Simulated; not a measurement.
Input (PBE0/def2-TZVPD):

Input:
```yaml
crystal:
  periodic: [false, false, false]
  atoms:
    - {symbol: Hf, position_ang: [0.12228311, -0.00523979, -0.02792606]}
    - {symbol: F, position_ang: [-0.69893607, 1.39751621, -1.06527194]}
    - {symbol: F, position_ang: [-0.27932883, -1.35559791, 1.28868040]}
basis:
  gaussian:
    orbitals: def2-TZVPD
hamiltonian:
  xc: {name: PBE0}
magnetization: {spin_polarized: true, initial_magnetization: 2}
output: {forces: true}
```

End of the output:

```
integrals: 0.04 GiB planned
833 factors; their error is unknown
mean field: 0.48 GiB planned
mean field evaluation 1: about -6734.8772 eV, gradient 3.8e1 eV
mean field evaluation 2: about -6715.0431 eV, gradient 9.0e1 eV
mean field evaluation 4: about -6739.4724 eV, gradient 1.5e0 eV
mean field evaluation 8: about -6739.4861 eV, gradient 4.2e-2 eV
mean field evaluation 16: about -6739.5094 eV, gradient 3.7e-4 eV
mean field evaluation 32: about -6739.5057 eV, gradient 1.4e-2 eV
mean field -6739.50938416 eV, -247.6724016643 hartree, gradient 5.8e-9 eV, S^2 2.002359; 1 other end points of the search recorded, 0 dependent functions left out
the calculation of the forces begins
reference -6739.50942342 eV, -247.6724031070 hartree; 16, 14 occupied and 107, 109 virtual orbitals, 833 factors
Total energy: -6739.50942342 eV, -247.6724031070 hartree
Atom 0 at     0.122283    -0.005240    -0.027926 Å, force    -0.144555     0.006194     0.033012 eV/Å
Atom 1 at    -0.698936     1.397516    -1.065272 Å, force     0.100655    -0.189287     0.142689 eV/Å
Atom 2 at    -0.279329    -1.355598     1.288680 Å, force     0.043900     0.183093    -0.175701 eV/Å
Dipole moment:     0.255103    -0.010931    -0.058258 e Å
```

This is an excited triplet: at this geometry the singlet lies 0.63 eV lower at RI-MP2/CBS(def2-TZVPPD,def2-QZVPPD)+[CCSD(T)-MP2]/def2-TZVPPD.
